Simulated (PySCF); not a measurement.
**Heavy-atom effects in `[CH2](C)[SnH3]`, C₂H₈Sn**

Atom-mapped SMILES (the numbers label the heavy atoms): `[CH3:1][CH2:2][SnH3:3]`; H(Xn) means a hydrogen on atom n.

Calculated values (PySCF 2.14 with density-fitted X2C routines): GIAO shieldings, PBE0/pcJ-1 (dyall-v2z on Sn), isolated molecule, Gaussian nuclear model, PBE0-D3(BJ)/def2-SVP geometry.

Equivalent atoms are averaged.

Isotropic shieldings, without relativity:
```
 atoms  σ (ppm)
   Sn3     2945
    C1    171.2
    C2    185.2
 H(C1)    30.09
 H(C2)    30.64
H(Sn3)    27.42
```

Question: Give the shieldings of the two-component calculation and the changes.

Answer: 
```csv
atoms,place against the nearest atom past Zn,scalar change,spin change,"σ, full (ppm)"
Sn3,itself,-7,+829,3768
C1,2 bonds away,-0.3,+0.5,171.3
C2,bonded,-5.4,+3.4,183.2
H(C1),3 bonds away,-0.02,-0.03,30.04
H(C2),2 bonds away,-0.21,-0.19,30.24
H(Sn3),bonded,-0.40,-0.10,26.92
```

Scalar change: spin-free X2C less non-relativistic. Spin change: spin–orbit X2C less spin-free X2C; at a heavy nucleus it also holds the spin-dependent field terms, which shield all compounds of the element alike (a few ppm at F already). Among H and C the largest spin change is at C2 (bonded): shielded by 3.4 ppm, so its chemical shift falls against a spin-free estimate.

Question: How much does spin–orbit coupling lower the total energy, and what happens to the HOMO–LUMO gap?

Answer: With screened-nuclear spin–orbit coupling the energy falls by 22.8 eV, nearly all of it in the cores of the heavy atoms; the gap goes from 8.51 to 8.50 eV.

Run times: 3 timed runs behind this (PBE0/pcJ-1 Sn:dyall-v2z NMR shielding; inputs of 11 atoms) needed 25 to 70 s of wall time each, on one thread of Intel Xeon 6975P-C. The hosts were shared, so the times are rough.
